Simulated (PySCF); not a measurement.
## Telling isomers of C₆H₇Cl apart by NMR

PySCF calculation with NMR shieldings at PBE0/pcSseg-1/GIAO and coordinates at the GFN2-xTB level; single conformer, non-relativistic Hamiltonian, no solvent, averaged over atoms made equivalent by symmetry, fast rotation or ring inversion.

Chemical shifts δ = σref − σ; ¹H (σref 31.72) and ¹³C (σref 186.93) against TMS, all at this level. Where no couplings were computed, multiplicities follow the n + 1 count of equivalent neighbours, and m marks all less simple cases (inequivalent or close neighbours, rings, F or P nearby). Shifts are as computed. Against solution values, carbons near 30 ppm lie about +3 ppm off and those near 130 ppm about +5 ppm; carbons on Cl a further +6 ppm (rms about the fit 2.1 ppm; single classes can miss by 10 ppm). Of 1328 compounds with measured shifts, 309 miss one by over three times the rms of a fit or turn the order of signals round; such compounds aren't used in these exercises. Signals without a measured value on file couldn't be tested in this way; 1H shifts scatter by 0.2 ppm about their fit, and single ones miss by 0.5 ppm. Carbons bonded to Cl come out too deshielded.

(1) Tabulate the signals of `Cl[C@]12C[C@@H]3[C@H](C1)[C@@H]32`, `C=C1CC/C1=C/Cl` and their relative energies.

(2) What is the quickest way to tell Cl[C@]12C[C@@H]3[C@H](C1)[C@@H]32 from C=C1CC/C1=C/Cl?

## Answers

(1) 
```json
{"SMILES": "Cl[C@]12C[C@@H]3[C@H](C1)[C@@H]32", "carbon types": "1×C 3×CH 2×CH2", "δC": "67.1, 47.4, 43.2, 15.9", "δH": "3.31 (m, 1H), 2.54 (m, 2H), 2.19 (m, 2H), 1.68 (m, 2H)", "E rel. (kcal/mol)": "9.5"}
{"SMILES": "C=C1CC/C1=C/Cl", "carbon types": "2×C 1×CH 3×CH2", "δC": "150.9, 146.8, 124.1, 120.2, 28.2, 27.3", "δH": "6.22 (br s, 1H), 5.95 (s, 1H), 5.49 (br s, 1H), 2.74 (m, 2H), 2.70 (m, 2H)", "E rel. (kcal/mol)": "0.0"}
```

Energies are electronic energies at PBE0/pcSseg-1 on these geometries, without zero-point or thermal terms, each for the one conformer computed, which needn't be the lowest.

(2) Count the carbon signals: 4 against 6. The first has a fully substituted sp3 carbon bonded to Cl (C) at 67.1 ppm, the second a fully substituted alkene carbon (C) at 150.9 ppm. In the proton spectra the most deshielded non-exchanging signals are 3.31 (m, 1H) and 6.22 (br s, 1H).

Timing: of two timed runs behind this (PBE0/pcSseg-1 NMR shielding; inputs of 14 atoms), the shorter needed 15 s of wall time and the longer 40 s, on one thread of Arm Neoverse N1 or Arm Neoverse V2. The hosts were shared with other jobs.
